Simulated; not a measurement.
Values are calculated unless marked as measured or tabulated.
Q: The nobelium ion No95+, 7 electrons, occupied as [He] 2s2 2p3. Level of theory: scalar-relativistic Kohn-Sham, PBE, spin-unpolarised, spherical densities, point nucleus (a radial shooting solver on a logarithmic mesh with Libxc functionals). Some entries of the table are withheld. Estimate them.

orbital  occ.  eigenvalue (eV)  <r^2> (bohr^2)  <r> (bohr)
1s          2        -162976.5             (1)         (2)
2s          2        -40624.53        0.002698     0.04753
2p          3              (3)        0.002530         (4)

A: 
(1) 1s <r^2> (bohr^2): 0.0001905
(2) 1s <r> (bohr): 0.01155
(3) 2p eigenvalue (eV): -34611.09
(4) 2p <r> (bohr): 0.04547

Run time: the run behind this took 0.04 s of wall time on one thread (processor not recorded).
